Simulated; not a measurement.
Basis sets compared for Ga(NH2tBu)Me3 (C7H20GaN). The state is a singlet with charge 0. Geometry PBE-D4/def2-SVP. The program on 4 threads of Arm Neoverse V2 on a shared host; times are rough, and most runs start from earlier orbitals.

```csv
atom,x (Å),y (Å),z (Å)
Ga1,-1.233,0.242,-1.214
N2,0.099,-0.842,0.182
C3,1.128,-0.276,1.112
C4,1.769,-1.417,1.922
C5,2.190,0.438,0.268
C6,0.427,0.714,2.050
H7,-0.583,-1.390,0.728
H8,0.549,-1.531,-0.441
H9,1.009,-1.955,2.527
H10,2.537,-1.025,2.619
H11,2.264,-2.153,1.255
H12,2.678,-0.263,-0.441
H13,1.745,1.262,-0.320
H14,2.979,0.857,0.923
H15,-0.030,1.546,1.481
H16,-0.378,0.218,2.631
H17,1.154,1.136,2.771
C18,0.015,1.213,-2.447
H19,0.866,0.582,-2.779
H20,0.429,2.145,-2.008
H21,-0.541,1.508,-3.362
C22,-2.416,1.309,0.006
H23,-3.345,1.582,-0.538
H24,-1.952,2.257,0.350
H25,-2.730,0.737,0.905
C26,-2.026,-1.468,-1.926
H27,-2.530,-2.072,-1.140
H28,-1.276,-2.118,-2.426
H29,-2.800,-1.236,-2.688
```

Binding counts from free atoms (Ga doublet, N quartet, C triplet, H doublet) in the same basis, without a counterpoise term.

```json
{"level": "PBE-D4/def2-SVP", "functions": "244", "energy (Eh)": "-2257.1880", "HOMO (eV)": "-5.32", "LUMO (eV)": "-0.17", "binding per atom (eV)": "3.96", "wall time": "4 s"}
{"level": "PBE0-D4/def2-SVP", "functions": "244", "energy (Eh)": "-2257.2995", "HOMO (eV)": "-6.59", "LUMO (eV)": "0.68", "binding per atom (eV)": "3.93", "wall time": "7.5 s"}
```

Q: Estimate the rows for PBE-D4/def2-TZVP (with forces), PBE0-D4/def2-TZVP.

A: 
```csv
level,functions,energy (Eh),HOMO (eV),LUMO (eV),binding per atom (eV),wall time
PBE-D4/def2-TZVP (with forces),416,-2257.8021,-5.47,-0.65,3.93,9 s
PBE0-D4/def2-TZVP,416,-2257.9014,-6.68,0.16,3.89,15 s
```
